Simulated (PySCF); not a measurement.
Delta-SCF ions had no search for a lower state. Excitations are Tamm–Dancoff values on a coarser integration grid. The basis has no diffuse functions, so Rydberg states are missing or too high.

**meta-carborane (charge 0, multiplicity 1)**

Level of theory: PBE0-D3(BJ)/def2-SVP // B3LYP-D3(BJ)/def2-SVP (PySCF 2.14.0).

```
Property                                                                  Result
------------------------------------------------  ------------------------------
HOMO                                                                    -9.08 eV
dipole moment                                                          0.570 e·Å
LUMO                                                                    -0.18 eV
HOMO–LUMO gap                                                            8.89 eV
S1 excitation (TDA)                                                      7.65 eV
S1 oscillator strength                                                     0.003
vertical ionisation energy (Delta-SCF)                                  10.75 eV
adiabatic ionisation energy (no zero-point term)                        10.22 eV
hole reorganisation energy (four-point)                                 1.239 eV
total energy                                                        -331.5181 Ha
cost                                              around 16 core-minutes (rough)
```

Bond lengths (Å): C1–B2 1.708, C1–B5 1.710, C1–B6 1.710, C1–B7 1.690, C1–B12 1.690, C1–H13 1.089, B2–B5 1.780, B2–B6 1.780, B2–B10 1.777, B2–B11 1.777, B2–H14 1.195, C3–B4 1.710, C3–B7 1.690, C3–B8 1.708, C3–B9 1.710, C3–B12 1.690, C3–H15 1.089, B4–B6 1.772, B4–B7 1.766, B4–B8 1.780, B4–B11 1.781, B4–H16 1.194, B5–B9 1.772, B5–B10 1.781, B5–B12 1.766, B5–H17 1.194, B6–B7 1.766, B6–B11 1.781, B6–H18 1.194, B7–B12 1.783, B7–H19 1.191, B8–B9 1.780, B8–B10 1.777, B8–B11 1.777, B8–H20 1.195, B9–B10 1.781, B9–B12 1.766, B9–H21 1.194, B10–B11 1.792, B10–H22 1.197, B11–H23 1.197, B12–H24 1.191. Bond angles (°): B2–C1–B5 62.8, B2–C1–B6 62.8, B2–C1–B7 114.6, B2–C1–B12 114.6, B2–C1–H13 118.4, B5–C1–B6 115.2, B5–C1–B7 115.5, B5–C1–B12 62.6, B5–C1–H13 117.5, B6–C1–B7 62.6, B6–C1–B12 115.5, B6–C1–H13 117.5, B7–C1–B12 63.7, B7–C1–H13 117.0, B12–C1–H13 117.0, C1–B2–B5 58.7, C1–B2–B6 58.7, C1–B2–B10 104.6, C1–B2–B11 104.6, C1–B2–H14 119.2, B5–B2–B6 108.5, B5–B2–B10 60.1, B5–B2–B11 108.6, B5–B2–H14 119.1, B6–B2–B10 108.6, B6–B2–B11 60.1, B6–B2–H14 119.1, B10–B2–B11 60.5, B10–B2–H14 126.7, B11–B2–H14 126.7, B4–C3–B7 62.6, B4–C3–B8 62.8, B4–C3–B9 115.2, B4–C3–B12 115.5, B4–C3–H15 117.5, B7–C3–B8 114.6, B7–C3–B9 115.5, B7–C3–B12 63.7, B7–C3–H15 117.0, B8–C3–B9 62.8, B8–C3–B12 114.6, B8–C3–H15 118.4, B9–C3–B12 62.6, B9–C3–H15 117.5, B12–C3–H15 117.0, C3–B4–B6 104.0, C3–B4–B7 58.2, C3–B4–B8 58.6, C3–B4–B11 104.4, C3–B4–H16 119.7, B6–B4–B7 59.9, B6–B4–B8 107.8, B6–B4–B11 60.2, B6–B4–H16 126.1, B7–B4–B8 107.6, B7–B4–B11 107.9, B7–B4–H16 118.6, B8–B4–B11 59.9, B8–B4–H16 121.0, B11–B4–H16 127.5, C1–B5–B2 58.6, C1–B5–B9 104.0, C1–B5–B10 104.4, C1–B5–B12 58.2, C1–B5–H17 119.7, B2–B5–B9 107.8, B2–B5–B10 59.9, B2–B5–B12 107.6, B2–B5–H17 121.0, B9–B5–B10 60.2, B9–B5–B12 59.9, B9–B5–H17 126.1, B10–B5–B12 107.9, B10–B5–H17 127.5, B12–B5–H17 118.6, C1–B6–B2 58.6, C1–B6–B4 104.0, C1–B6–B7 58.2, C1–B6–B11 104.4, C1–B6–H18 119.7, B2–B6–B4 107.8, B2–B6–B7 107.6, B2–B6–B11 59.9, B2–B6–H18 121.0, B4–B6–B7 59.9, B4–B6–B11 60.2, B4–B6–H18 126.1, B7–B6–B11 107.9, B7–B6–H18 118.6, B11–B6–H18 127.5, C1–B7–C3 100.7, C1–B7–B4 105.1, C1–B7–B6 59.3, C1–B7–B12 58.2, C1–B7–H19 124.0, C3–B7–B4 59.2, C3–B7–B6 105.1, C3–B7–B12 58.2, C3–B7–H19 124.0, B4–B7–B6 60.2, B4–B7–B12 108.2, B4–B7–H19 125.3, B6–B7–B12 108.2, B6–B7–H19 125.3, B12–B7–H19 116.9, C3–B8–B4 58.7, C3–B8–B9 58.7, C3–B8–B10 104.6, C3–B8–B11 104.6, C3–B8–H20 119.2, B4–B8–B9 108.4, B4–B8–B10 108.6, B4–B8–B11 60.1, B4–B8–H20 119.1, B9–B8–B10 60.1, B9–B8–B11 108.6, B9–B8–H20 119.1, B10–B8–B11 60.5, B10–B8–H20 126.7, B11–B8–H20 126.7, C3–B9–B5 104.0, C3–B9–B8 58.6, C3–B9–B10 104.4, C3–B9–B12 58.2, C3–B9–H21 119.7, B5–B9–B8 107.8, B5–B9–B10 60.2, B5–B9–B12 59.9, B5–B9–H21 126.1, B8–B9–B10 59.9, B8–B9–B12 107.6, B8–B9–H21 121.0, B10–B9–B12 107.9, B10–B9–H21 127.5, B12–B9–H21 118.6, B2–B10–B5 60.0, B2–B10–B8 107.2, B2–B10–B9 107.5, B2–B10–B11 59.7, B2–B10–H22 122.3, B5–B10–B8 107.6, B5–B10–B9 59.7, B5–B10–B11 107.9, B5–B10–H22 121.3, B8–B10–B9 60.0, B8–B10–B11 59.7, B8–B10–H22 122.3, B9–B10–B11 107.9, B9–B10–H22 121.3, B11–B10–H22 122.5, B2–B11–B4 107.5, B2–B11–B6 60.0, B2–B11–B8 107.2, B2–B11–B10 59.7, B2–B11–H23 122.3, B4–B11–B6 59.7, B4–B11–B8 60.0, B4–B11–B10 107.9, B4–B11–H23 121.3, B6–B11–B8 107.6, B6–B11–B10 107.9, B6–B11–H23 121.3, B8–B11–B10 59.7, B8–B11–H23 122.3, B10–B11–H23 122.5, C1–B12–C3 100.7, C1–B12–B5 59.3, C1–B12–B7 58.2, C1–B12–B9 105.1, C1–B12–H24 124.0, C3–B12–B5 105.1, C3–B12–B7 58.2, C3–B12–B9 59.3, C3–B12–H24 124.0, B5–B12–B7 108.2, B5–B12–B9 60.2, B5–B12–H24 125.3, B7–B12–B9 108.2, B7–B12–H24 116.9, B9–B12–H24 125.3.
